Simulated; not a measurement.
`BCC(B)O` + H₂O → `BC(O)O` + `BC`  (formal hydrolysis of a C–C bond)

Gas-phase electronic energies from the program, PBE0-D4/def2-TZVP geometries. CCSD(T)/CBS adds triple-zeta CCSD(T) − MP2 to the extrapolated MP2 energy (def2 sets, frozen cores). This one scheme is used for every species. Each species was taken in one conformer, which may not be the lowest. Close contacts that the SMILES don't draw, and that count in the energies: O···B 1.66 Å in `BC(O)O`.

```tsv
level	ΔE (eV)
SCS-MP2/def2-TZVPP	0.12
MP2/CBS(def2)	0.21
```

Question: What does CCSD(T)/CBS give? (Estimate.)

Answer: Computed: +0.18 eV. The listed levels differ from it by -0.06, 0.03 eV.

Largest T1 diagnostic among the species: 0.013.

The D4 term adds +0.08 eV with B3LYP and +0.04 eV with PBE0; it sums over pairs of atoms, weighted by their polarisabilities, and B3LYP, whose exchange is more repulsive, gets the larger term. From PBE to PBE0 (25 % exact exchange), in def2-TZVPP and without D4, ΔE moves by +0.12 eV.

B3LYP here is the variant with VWN-RPA as its local correlation; programs differ in this.

CCSD(T)/CBS has its own doubt, a few kJ/mol and more with outer-core shells, so smaller differences from it don't rank the levels.

Wall-clock times of runs on species here (3 to 13 atoms): PBE0-D4/def2-TZVPP single point (4 runs), 0.2 to 2.7 s each on 2 to 4 threads; PBE0-D4/def2-TZVP vibrational analysis (3 runs), 0.8 to 98 s each on 2 threads. They ran on Arm Neoverse V1 or Arm Neoverse V2 (where recorded). Some hosts were shared, and the program was a development build.
